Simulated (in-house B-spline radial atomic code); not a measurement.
# RPA and G0W0 on wB97X: Rf3+

Configuration [Rn] 5f14 7s1, highest spin, mean-field start wB97X. Computed with an all-electron radial atomic-structure program (B-spline basis): all electrons, scalar-relativistic (spin-free one-electron X2C), finite nucleus, each spin shell either full or empty, empty states to l = 9 with an (l + 1/2)⁻⁴ tail; G0W0 by contour deformation at full frequency.

Without the two-electron picture change, the correlation of inner shells comes somewhat too large for so heavy an element.

RPA overbinds a lone outer s electron by self-correlation, and G0W0 tends to as well.

Command:
```bash
python run_gw.py task.json out
```
Settings (radii: box in bohr, nucleus in fm):
```
Z                        104
electrons                101
configuration            [Rn] 5f14 7s1
hamiltonian              x2c
method                   wb97x
lmax                     9
rms_radius               5.95324
spin_polarised           True
box_radius               14.14
intervals                67
ion_configuration        [Rn] 5f14
```

Run time, properties included: 36 s on 1 thread of Arm Neoverse N1 (shared host).

Energies (hartree):

```
                                     term         value
                         mean-field total  -38529.35853
Hartree-Fock functional on these orbitals  -38515.22692
                      direct second order       -11.085
                    second-order exchange        2.6621
                         SOSEX correction        2.5077
```

Question: What is the RPA correlation energy, and what remains with SOSEX?

Answer: RPA gives -9.7171 hartree (-2.62 eV per electron); RPA + SOSEX gives -7.2094, and the second-order doubles -8.4231 hartree (no singles). SOSEX takes back 26 % of the RPA value.

Quasi-particle levels (eV):

```csv
level,occupied,mean field,Σx - vxc,Σc,QP weight,G0W0
7s up,yes,-31.00,0.36,?,?,?
5f down,yes,-50.78,-5.30,1.29,0.931,-54.79
5f up,yes,-50.83,-5.33,1.30,0.927,-54.85
6p down,yes,-66.37,-3.23,-0.46,0.931,-70.07
7s down,no,-22.859,1.67,-2.14,0.952,-23.336
```

G0W0 = mean field + (Σx - vxc) + Σc, with Σc (partial-wave tail included) taken at the quasi-particle energy. Only the outer levels were computed.

Question: Where does G0W0 put 7s up?

Answer: At -32.20 eV, with Σc = -1.55 eV and a quasi-particle weight of 0.972. The tabulated removal energy is 31.87 ± 0.04 eV (NIST, tabulated theory); the calculation leaves out spin-orbit coupling, Breit and QED terms, and what these don't explain is the method's own error.

Question: What does it cost to remove one electron (to [Rn] 5f14) by differences of total energies, each species on its own start (correlation terms add to the Hartree-Fock functional)?

Answer: wB97X 31.28 eV, Hartree-Fock functional 30.44 eV, + RPA 31.95 eV, + RPA + SOSEX 31.53 eV, + second order 32.48 eV. Tabulated: 31.87 ± 0.04 eV (NIST, tabulated theory); the calculation leaves out spin-orbit coupling, Breit and QED terms, and what these don't explain is the method's own error.
